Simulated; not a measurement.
Mt4+, configuration [Rn] 5f14 6d5. All-electron calculation, non-relativistic Kohn-Sham, PBE, spin-polarised, spherical densities, point nucleus; open shells are filled with parallel spins first (spin-orbit coupling, left out, can overturn this in heavy ions); relativity is left out, which matters for an element this heavy. Program: a radial shooting solver on a logarithmic mesh with Libxc functionals.

Radial electron density D(r) = 4 pi r^2 rho(r):

```
   r/bohr * D(r) (the largest magnitude, 209, reaches the edge; | marks zero)
0.0008312 | *
 0.001127 |  *
 0.001515 |    *
 0.002036 |       *
 0.002738 |            *
 0.003681 |                  *
 0.004949 |                         *
 0.006707 |                                *
 0.009017 |                                    *
  0.01212 |                                    *
   0.0163 |                                  *
  0.02191 |                                    *
  0.02946 |                                             *
  0.03993 |                                                      *
  0.05368 |                                                   *
  0.07218 |                                                *
  0.09704 |                                                      *
   0.1305 |                                                 *
   0.1754 |                                       *
   0.2377 |                                           *
   0.3196 |                            *
   0.4297 |                *
   0.5777 |                  *
   0.7768 |          *
    1.053 |     *
    1.415 |   *
    1.903 |*
    2.558 *
     3.44 *
    4.625 *
```

D(r) has 5 maxima, at r = 0.0105, 0.0429, 0.105, 0.234, 0.551 bohr, and minima at 0.0174, 0.0682, 0.177, 0.430 bohr, inside which lie 1.89, 11.33, 31.61, 61.96 electrons.

Cost: the calculation behind this needed 0.53 s of wall time on one thread (processor not recorded).
